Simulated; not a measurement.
Ag XX, configuration [Ar] 3d10 (the NIST ground configuration).

Method: scalar-relativistic Kohn-Sham, PBE, spin-polarised, spherical densities, finite nucleus; Fermi nuclear charge, rms radius 4.5454 fm; computed with a radial shooting solver on a logarithmic mesh with Libxc functionals.

Energy parts (eV):
| part | energy |
|---|---|
| total | -140644.153 |
| kinetic | 146245.759 |
| electron-nucleus | -324347.731 |
| Hartree | 41052.744 |
| exchange-correlation | -3594.925 |

Orbitals (lengths in bohr, moments of r in powers of bohr):
orbital,occ.,eigenvalue (eV),<r^4>
1s,2,-25863.47,4.449e-06
2s,2,-4250.513,0.0007860
2p,6,-3868.362,0.0005625
3s,2,-1179.313,0.03442
3p,6,-1053.208,0.03594
3d,10,-856.5111,0.03192
4s,0,-517.4816,0.6269
4p,0,-472.7472,0.7264
4d,0,-404.8851,0.8828
4f,0,-337.4546,0.9094

The highest occupied level is 3d at -856.51 eV. The density falls to 0.001 e/bohr^3 at r = 1.16 bohr.

Timing: the calculation behind this took 0.21 s (wall time) on one thread (processor not recorded).
